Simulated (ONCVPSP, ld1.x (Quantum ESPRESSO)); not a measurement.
# Hardness and transferability of assorted potentials

Generated with ld1.x 7.5 (TM, RRKJ, ultrasoft, PAW), atompaw 4.2 or ONCVPSP 4.0.1. The cutoff is in Ry: for ld1.x and atompaw files where the sum of valence levels is converged to 10 mRy in a Bessel basis, for ONCV files where the hardest occupied wave has 1 mHa per electron of residual kinetic energy. The error is the largest all-electron minus pseudo excitation energy over each file’s own four to seven test configurations (ionisations up to +4, promotions, holes and added fractions of an electron), all of which were solved. The labels leave out finer settings (local radius, basis sizes, second energies), which also bear on the numbers. Spin-polarised tests are not counted. The rows are a selection from randomly drawn settings: files with unsolved tests, undetermined cutoffs or missed reference levels are left out.

A true bound ghost makes a file unfit for plane-wave use even where its test errors are small: the radial tests pick states by their node count and pass the ghost by.

```tsv
element	potential	cutoff (Ry)	largest error (meV)	bound ghosts
Ne	TM, PBEsol, scalar-relativistic, rc 0.70/1.10/1.00 (spd), local s, core correction no, reference 2s2 2p6	200	+1095	none
Sn	ONCV, LDA (Perdew-Wang 92), scalar-relativistic, rc 1.95/2.65/1.60 (spd), local smoothed, core correction yes, reference 4d10 5s1 5p3, qcut 3.1/3.7/11.3, projectors 1/2/2	81	-173	s
Os	ONCV, revPBE, scalar-relativistic, rc 1.80/1.35/2.45 (spd), local smoothed, core correction yes, reference 5s2 5p6 5d6 6s1.5, qcut 8.5/7/6.3, projectors 2/3/2	69	-13	none
Pb	RRKJ, revPBE, scalar-relativistic, rc 2.05/1.95 (sp), local s, core correction no, reference 6s2 6p1.5	25	+257	none
Ra	ONCV, LDA (Perdew-Wang 92), scalar-relativistic, rc 2.60/2.95/3.10 (spd), local smoothed, core correction yes, reference 6s2 6p6 7s2, qcut 5.2/4.2/3.1, projectors 2/3/2	17	-82	none
```

Question: Fill in the row for Pd: ONCV, PBE, scalar-relativistic, rc 1.10/1.00/1.75 (spd), local smoothed, core correction yes, reference 4s2 4p6 4d9.75, qcut 7.5/9.4/7, projectors 2/2/2.

Answer: cutoff 155 Ry, largest error -164 meV, bound ghosts: none.

Question: Fill in the row for Ra: ONCV, LDA (Perdew-Zunger), scalar-relativistic, rc 2.50/3.05/2.50 (spd), local d, core correction yes, reference 6s2 6p6 7s2, qcut 5/4.5/3.5, projectors 2/2/0.

Answer: cutoff 17 Ry, largest error -15 meV, bound ghosts: none.

Question: Fill in the row for Ta: ONCV, LDA (Perdew-Wang 92), scalar-relativistic, rc 1.85/1.60/2.20 (spd), local smoothed, core correction yes, reference 5s2 5p6 5d4 6s1, qcut 7/9/6.2, projectors 2/2/3.

Answer: cutoff 52 Ry, largest error -3.6 meV, bound ghosts: none.

Cost: 8 timed runs behind this needed 1.6 to 10 s of wall time each (median 4.5 s), on one thread (processor not recorded).
